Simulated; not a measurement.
# Telling isomers of ClH5O2SbSi+ apart by their spectra

These gas-phase data were calculated for one isomer of ClH5O2SbSi+ at BLYP-D3(BJ)/def2-SVP (harmonic, unscaled wavenumbers; equilibrium rotational constants with average atomic masses):

| Item | Value |
| --- | --- |
| rotational constants | 3.382, 0.9357, 0.7486 GHz |
| all wavenumbers above 1500 cm⁻¹ | 3707, 3610, 2269, 2237, 1856 |

Candidates:

(1) `O[Si@H](Cl)[OH+][SbH2]`, a singlet
(2) `O[SiH2][OH+][SbH][Cl]`, a singlet

Q: Assign the data to one candidate and say why.

A: Candidate (2). 2 modes lie between 2000 and 2380 cm⁻¹, one for each Si–H bond, while (1) has 1.

The same quantities for all candidates:

```tsv
	rotational constants (GHz)	wavenumbers above 1500 cm⁻¹	E above the lowest, BLYP-D3(BJ)/def2-SVP (kcal/mol)
(1)	3.005, 0.7519, 0.6336	3716, 3598, 2280, 1884, 1871	0.0
(2)	3.382, 0.9357, 0.7486	3707, 3610, 2269, 2237, 1856	3.4
```

Each candidate is one conformer. Atoms past krypton carry core potentials. Programs: an electronic-structure code.

Time and hardware: 4 timed runs behind this (inputs of 10 atoms) took 17 to 45 s of wall time each, on 2 threads of Intel Xeon 6975P-C (Granite Rapids). The hosts were shared, so the times are rough. The program was a development build.
